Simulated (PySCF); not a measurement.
1-chloro-3-methylbuta-1,2-diene (C₅H₇Cl), SMILES C(=C=C(C)C)Cl. Atoms are numbered in the order given.

```xyz
13

C     -2.1725    -0.1700    -1.2816
C     -1.4110     0.0518     0.0000
C     -2.1725    -0.1700     1.2816
C     -0.1451     0.4223     0.0000
C      1.1098     0.7910     0.0000
Cl     2.4476    -0.3520     0.0000
H     -2.5531    -1.2052    -1.3224
H     -1.5501     0.0104    -2.1680
H     -3.0521     0.4954    -1.3243
H     -1.5501     0.0104     2.1680
H     -3.0521     0.4954     1.3243
H     -2.5531    -1.2052     1.3224
H      1.4490     1.8318     0.0000
```

Geometry optimised at r2SCAN-D4/def2-SVP.

Level of theory: PBE0/def2-TZVP (PySCF).

ESP charges are fitted to the potential on shells at 1.4 to 2.0 van der Waals radii. Atomic charges (e):

```
atom    IAO  meta-Löwdin  ESP fit  Löwdin  Mulliken
----  -----  -----------  -------  ------  --------
C1    -0.42        -0.34    -0.77   -0.26     -0.36
C2     0.02         0.03     0.53   -0.21     -0.02
C3    -0.42        -0.34    -0.77   -0.26     -0.36
C4    -0.03        -0.04    -0.16   -0.08      0.03
C5    -0.21        -0.16    -0.23   -0.46     -0.16
Cl6   -0.05        -0.07    -0.08    0.32     -0.11
H7     0.15         0.13     0.21    0.13      0.13
H8     0.16         0.13     0.22    0.14      0.14
H9     0.15         0.12     0.20    0.13      0.13
H10    0.16         0.13     0.22    0.14      0.14
H11    0.15         0.12     0.20    0.13      0.13
H12    0.15         0.13     0.21    0.13      0.13
H13    0.18         0.15     0.21    0.14      0.16
```

### Question
Give the Mayer and Wiberg (Löwdin basis) orders of the bonds. (Estimate from the structure and the level; the computed values follow.)

### Answer

| bond | Mayer | Wiberg |
|---|---|---|
| C1–C2 | 0.99 | 1.22 |
| C2–C3 | 0.99 | 1.22 |
| C2–C4 | 1.84 | 1.88 |
| C4–C5 | 1.91 | 2.12 |
| C5–Cl6 | 1.13 | 1.65 |
| C1–H7 | 0.95 | 0.89 |
| C1–H8 | 0.97 | 0.89 |
| C1–H9 | 0.95 | 0.89 |
| C3–H10 | 0.97 | 0.89 |
| C3–H11 | 0.95 | 0.89 |
| C3–H12 | 0.95 | 0.89 |
| C5–H13 | 0.93 | 0.86 |
